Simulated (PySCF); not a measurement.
# An excited-state table with gaps

C5H8O2.
SMILES: `COC(=O)C1CC1`

The calculation used TDDFT wB97X-D/def2-SVPD, vertical, gas phase, core orbitals frozen in the response in PySCF. The structure is a single PBE0-D3(BJ)/def2-SVP conformer in the gas phase; no vibrational or solvent corrections. Torsions of this conformer, `[CH3:1][O:2][C:3](=[O:4])[CH:5]1[CH2:6][CH2:7]1`: C1–O2–C3–O4 0°, O2–C3–C5–C6 -146°.

Orbital energies (eV): HOMO-3 -10.93, HOMO-2 -10.73, HOMO-1 -10.54, HOMO -10.04, LUMO 2.06, LUMO+1 2.38, LUMO+2 2.80.

Lowest singlets, with some entries withheld (?).

```tsv
state	E (eV)	f	main configurations (H = HOMO, L = LUMO)
S1	6.09	0.0004	H→L (95%)
S2	7.99	0.303	H-1→L (93%)
S3	8.17	0.030	H-2→L (55%), H→L+1 (27%)
S4	8.26	0.0078	H-3→L (96%)
S5	8.38	0.157	H→L+1 (52%), H-2→L (34%)
S6	?	0.017	H-2→L+1 (78%)
S7	?	0.0057	H-1→L+2 (42%), H-1→L+1 (42%)
S8	?	0.0016	H-4→L (86%)
S9	?	0.0080	H-3→L+2 (55%), H-3→L+1 (29%)
S10	?	0.0010	H-1→L+3 (35%), H-1→L+1 (24%), H-1→L+5 (18%)
```

Supply the missing values.

- S6: E = 8.78 eV
- S7: E = 8.79 eV
- S8: E = 8.93 eV
- S9: E = 9.04 eV
- S10: E = 9.25 eV

What is the vertical ionisation energy by ΔSCF at this level?

10.37 eV; −ε(HOMO) is 10.04 eV.

Where do the lowest triplets lie (Tamm–Dancoff)?

T1 5.65 eV, H→L (94%); T2 6.26 eV, H-2→L (59%), H-1→L (28%); T3 7.14 eV, H-1→L (66%), H-2→L (30%); T4 7.72 eV, H-3→L (90%). E(S1) − E(T1) = +0.44 eV.

What is the mean static polarisability from the same response equations?

65.3 au (9.68 Å³), with principal values 55.5, 59.8 and 80.8 au.

The run took 4.1 min of wall time on one thread, Arm Neoverse V1, no GPU, shared host.
